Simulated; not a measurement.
Results of a calculation; reference values are marked as such.
P V, configuration [Ne] 3s0.5 4s0.5 (fractional occupations, a model configuration).

Code: a radial shooting solver on a logarithmic mesh with Libxc functionals. Model: non-relativistic Kohn-Sham, HCTH/407, spin-polarised, spherical densities, point nucleus; open shells are filled with parallel spins first.

Energy parts (Ry):
| part | energy |
|---|---|
| total | -673.10500 |
| kinetic | 672.04458 |
| electron-nucleus | -1553.61331 |
| Hartree | 251.75143 |
| exchange-correlation | -43.28769 |

Orbitals (lengths in bohr, moments of r in powers of bohr):
orbital,occ.,eigenvalue (Ry),<1/r>,<r^4>
1s up,1,-157.2932,14.55,0.0005470
1s down,1,-157.2799,14.55,0.0005470
2s up,1,-17.28061,2.828,0.1826
2s down,1,-17.26750,2.826,0.1833
2p up,3,-13.73646,2.732,0.1754
2p down,3,-13.72338,2.730,0.1760
3s up,0.5,-4.43435,0.8834,12.36
4s up,0.5,-2.07291,0.4100,211.6

The highest occupied level is 4s up at -28.203 eV. Summed over all electrons, <r^2> = 10.01 bohr^2, which gives a Langevin (diamagnetic) susceptibility term of -7.93 x 10^-6 cm^3/mol. Virial ratio -V/T = 2.00158. Spin moment in Bohr magnetons: 1. The electron density at the nucleus is 2177 e/bohr^3.

Empty levels of this run are not shown, since the potential may be unsettled where no density lies.

The calculation behind this took 0.21 s of wall time on one thread (processor not recorded).
